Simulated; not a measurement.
Coulomb parameter of the 6d shell of neutral bohrium in the model configuration [Rn] 5f14 6d4 7s2 7p1, as a second difference U = [E(n + 0.25) + E(n - 0.25) - 2 E(n)] / (0.25)^2 with all orbitals relaxed. "Bare": the charge of the atom changes with n. "Screened": the 7p shell takes up the change at fixed total charge, which measures U(6d,6d) + U(7p,7p) - 2 U(6d,7p). Calculated with a radial shooting solver on a logarithmic mesh with Libxc functionals: scalar-relativistic Kohn-Sham, LDA (Slater exchange, Perdew-Wang correlation), spin-unpolarised, spherical densities, finite nucleus; Fermi nuclear charge, rms radius 5.97 fm (estimated from 0.836 A^(1/3) + 0.57 fm).

case                          configuration  E - E(n) (eV)
start                 [Rn] 5f14 6d4 7s2 7p1          0.000
bare +0.25         [Rn] 5f14 6d4.25 7s2 7p1         -1.572
bare -0.25         [Rn] 5f14 6d3.75 7s2 7p1          2.063
screened +0.25  [Rn] 5f14 6d4.25 7s2 7p0.75         -1.180
screened -0.25  [Rn] 5f14 6d3.75 7s2 7p1.25          1.281

U(bare) = 7.855 eV, U(screened by 7p) = 1.621 eV, against the Slater integral F0(6d,6d) = 11.845 eV with frozen orbitals. The step up makes a negative ion, whose loosely bound charge lowers the bare value.

Run times: 5 timed runs behind this took 0.15 to 0.17 s of wall time each (median 0.16 s), on one thread (processor not recorded).
